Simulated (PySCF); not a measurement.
Cl₂MoO₂ (SMILES [O]=[Mo](=[O])([Cl])[Cl]), singlet, at a GFN2-xTB geometry (such geometries of metal compounds can be far from the true shape) (core potentials on Mo).

PySCF was given this input:
```python
from pyscf import gto, scf, dft

mol = gto.M(
    atom='''
Mo    0.29866785   -0.05520649    0.09862569
O     1.45228214   -0.58789568   -0.93024970
O     0.74112633    0.18246072    1.65455405
Cl   -0.45963881    1.80184493   -0.66346917
Cl   -1.31043868   -1.47465950    0.07895660
''',
    basis='def2-svp',
    ecp={'Mo': 'def2-svp'},
    verbose=4,
)

mf = dft.RKS(mol)
mf.xc = 'camb3lyp'
mf.kernel()
mf.analyze()
```

What does this run give for the HOMO-LUMO gap, dipole moment, number of basis functions, nuclear repulsion energy, total energy?


* **HOMO-LUMO gap**: 8.73 eV
* **dipole moment**: 1.22 D
* **number of basis functions**: 95
* **nuclear repulsion energy**: 339.8635 Eh
* **total energy**: -1138.7297 Eh

Roughly what does it cost on one core?

about 13 core-seconds (a rough figure).
